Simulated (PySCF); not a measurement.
PySCF 2.14.0 with density-fitted response routines calculation with σ from GIAO-PBE0/pcSseg-1 and GFN2-xTB structure; non-relativistic Hamiltonian, one computed conformer, no solvent, equivalent nuclei averaged.

Chemical shifts δ = σref − σ; 1H (31.72 ppm), 13C (186.93 ppm) vs TMS, all at this level. Shifts are as computed. Against solution values, carbons near 30 ppm lie about +3 ppm off and those near 130 ppm about +5 ppm. Of 1211 compounds with measured shifts, 218 miss one by over three times the rms of a fit or turn the order of signals round; such compounds aren't used in these exercises. OH and NH positions are gas-phase values without hydrogen bonding to other molecules.

(1) Order these molecules by the shift of their most shielded carbon-bound hydrogen, lowest δ first.
A. C1[SiH2]C[SiH2][SiH2][SiH2]1
B. F/C=P\N([SiH3])[SiH3]
C. C=C/C=C/N([SiH3])[SiH2]F
D. C#Cc1cnncc1C(C)C
E. COc1c[nH]nc1C

(2) Order these molecules by the shift of their most shielded carbon, lowest δ first.
A. C=C/C=C/N([SiH3])[SiH2]F
B. C1[SiH2]C[SiH2][SiH2][SiH2]1
C. COc1c[nH]nc1C
D. C#Cc1cnncc1C(C)C
E. F/C=P\N([SiH3])[SiH3]

(3) How many 13C and 1H signals does each give (equivalence by symmetry and fast rotation, but not about amide C–N or C=N bonds)? `C1[SiH2]C[SiH2][SiH2][SiH2]1`, `COc1c[nH]nc1C`, `C#Cc1cnncc1C(C)C`, `F/C=P\N([SiH3])[SiH3]`, `C=C/C=C/N([SiH3])[SiH2]F`

Answers

(1) A (-0.13 ppm, hydrogen on an sp3 CH2 bonded to 2 Si), D (1.31 ppm, hydrogen on a methyl carbon), E (2.39 ppm, hydrogen on a methyl carbon on an aromatic ring), C (5.07 ppm, hydrogen on a terminal =CH2 carbon), B (8.17 ppm, hydrogen on a carbon double-bonded to a heavier main-group atom).

(2) B (-10.7 ppm, sp3 CH2 bonded to 2 Si), C (13.5 ppm, methyl carbon on an aromatic ring), D (25.4 ppm, methyl carbon), A (116.2 ppm, terminal =CH2 carbon), E (192.7 ppm, carbon double-bonded to a heavier main-group atom).

(3) C1[SiH2]C[SiH2][SiH2][SiH2]1: 1 C, 4 H; COc1c[nH]nc1C: 5 C, 4 H; C#Cc1cnncc1C(C)C: 8 C, 5 H; F/C=P\N([SiH3])[SiH3]: 1 C, 2 H; C=C/C=C/N([SiH3])[SiH2]F: 4 C, 7 H.

Cost: 5 timed runs behind this (PBE0/pcSseg-1 NMR shielding; inputs of 13 to 21 atoms) took 24 s to 2.4 min of wall time each (median 50 s), on one thread of various Arm Neoverse and Intel Xeon processors (where recorded). Some hosts were shared, so the times are rough.
